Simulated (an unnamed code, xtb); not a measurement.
One start, two levels: TiF2Cl2, start shape: square pyramidal with the centre at the apex.

```xyz
5

Ti     0.1626     0.5833     0.5062
F     -0.2110     1.3996    -1.3854
F     -1.9128     0.3305     0.3930
Cl    -0.0467    -1.8021     1.3166
Cl     2.0080    -0.5113    -0.8306
```
Charge 0, spin multiplicity 1.

With GFN2-xTB in xtb 6.7.1 the first stationary point (first-order saddle, 138i cm⁻¹; Cs, four-coordinate with largest angles of 156° and 156°, trans Cl/F, Cl/F, probably held by the symmetry of the start) lies 42.7 kcal/mol below the start; after following the imaginary mode down by a further 47.0 kcal/mol, the intended bonds are there, in a shape that is tetrahedral; point group C2v.

### Question
What does B3LYP (VWN5)/def2-TZVP, restricted in the unnamed code give from the same start?

### Answer
The same connectivity: the first stationary point (first-order saddle, 168i cm⁻¹; C2v, square planar, trans Cl/F, Cl/F, probably held by the symmetry of the start) lies 83.5 kcal/mol below the start; after following the imaginary mode down by a further 55.9 kcal/mol, the intended bonds are there, in a shape that is tetrahedral; point group C2v.
Bonds (Å): Ti1–F2 1.747, Ti1–F3 1.747, Ti1–Cl4 2.186, Ti1–Cl5 2.186; angles (°): F2–Ti1–F3 109.1, F2–Ti1–Cl4 109.4, F2–Ti1–Cl5 109.4, F3–Ti1–Cl4 109.4, F3–Ti1–Cl5 109.4, Cl4–Ti1–Cl5 110.1.  Bonds are judged by distance (1.2 times the sum of covalent radii, 1.32 for bridging hydrogen, 1.5 where pieces are held stiffly; atoms across a flat four-ring of two O, N, S or halogen bridges, and doubly bridged s-block atoms, are not joined).
